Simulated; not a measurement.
CH₅ClFNSi₂. Total charge 0; spin multiplicity 1. The bonds changed during the relaxation, so this is another structure than the one it started from. All single points use the PBE0-D4/def2-TZVP geometry. It is one conformer, not always the lowest.

```xyz
11

N    -1.038    1.649   -0.184
Si   -0.458    0.195    0.460
C     0.331   -0.938   -0.778
Cl    0.738   -0.097   -2.299
Si    1.910   -1.073    0.366
F     1.266   -2.168    1.394
H    -0.689    1.963   -1.076
H    -1.361    2.407    0.394
H    -1.389   -0.435    1.419
H    -0.173   -1.876   -0.994
H     0.862    0.374    1.299
```

(1) What is the dipole moment at r2SCAN/def2-TZVPP? (Estimate.)

(2) And with PBE, B3LYP, ωB97M-V? (Estimate.)

(3) Give the Mulliken charges with r2SCAN, B3LYP, PBE in def2-TZVPP. (An estimate is asked.)

## Answers

(1) Computed: 2.81 D, with components (-1.95, 2.01, 0.30) D in this frame, pointing from negative to positive charge.

(2) Computed: PBE 2.71 D, B3LYP 2.65 D, ωB97M-V 2.61 D.

(3) The calculation gave: 
```json
{"atom": "N1", "r2SCAN": "-0.43", "B3LYP": "-0.38", "PBE": "-0.37"}
{"atom": "Si2", "r2SCAN": "0.44", "B3LYP": "0.42", "PBE": "0.32"}
{"atom": "C3", "r2SCAN": "-0.15", "B3LYP": "-0.16", "PBE": "-0.11"}
{"atom": "Cl4", "r2SCAN": "-0.18", "B3LYP": "-0.17", "PBE": "-0.15"}
{"atom": "Si5", "r2SCAN": "0.33", "B3LYP": "0.34", "PBE": "0.25"}
{"atom": "F6", "r2SCAN": "-0.33", "B3LYP": "-0.33", "PBE": "-0.28"}
{"atom": "H7", "r2SCAN": "0.17", "B3LYP": "0.15", "PBE": "0.16"}
{"atom": "H8", "r2SCAN": "0.16", "B3LYP": "0.14", "PBE": "0.16"}
{"atom": "H9", "r2SCAN": "-0.05", "B3LYP": "-0.05", "PBE": "-0.04"}
{"atom": "H10", "r2SCAN": "0.11", "B3LYP": "0.13", "PBE": "0.12"}
{"atom": "H11", "r2SCAN": "-0.09", "B3LYP": "-0.11", "PBE": "-0.07"}
```

B3LYP here is the variant with VWN-RPA as its local correlation; programs differ in this.

Wall-clock times of runs on this molecule (11 atoms): PBE0-D4/def2-TZVPP single point, 2.8 s; wB97M-V/def2-TZVPP single point, 9 s; PBE0-D4/def2-TZVP relaxation, 43 s. They ran on 4 threads of Intel Xeon Platinum 8581C. The hosts were shared with other jobs. The program was a development build.
